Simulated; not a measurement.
Values are calculated unless marked as measured or tabulated.
He I, 2 electrons, occupied as 1s1.5 2s0.5 (fractional occupations, a model configuration).

Level of theory: Dirac Kohn-Sham, PBE, spin-unpolarised, spherical densities, point nucleus (a radial shooting solver on a logarithmic mesh with Libxc functionals).

Energy parts (eV):
part                    energy
total                  -69.273
kinetic                 68.529
electron-nucleus      -154.238
Hartree                 38.863
exchange-correlation   -22.426

Orbitals (lengths in bohr, moments of r in powers of bohr; r(max) is where P^2 peaks):
\begin{tabular}{lrrrr}
orbital & occ. & eigenvalue (eV) & r(max) & small-component weight \\ \hline
1s1/2 & 1.5 & -23.8830 & 0.5333 & 4.38e-05 \\
2s1/2 & 0.5 & -1.5522 & 4.787 & 2.71e-06 \\
2p1/2 & 0 & -0.7202 & 5.681 & 1.72e-06 \\
2p3/2 & 0 & -0.7202 & 5.681 & 1.72e-06 \\
\end{tabular}

The highest occupied level is 2s1/2 at -1.552 eV. The density falls to 0.001 e/bohr^3 at r = 2.49 bohr. Summed over all electrons, <r^2> = 21.18 bohr^2, which gives a Langevin (diamagnetic) susceptibility term of -16.8 x 10^-6 cm^3/mol.

Time and hardware: the calculation behind this took 0.04 s of wall time on one thread (processor not recorded).
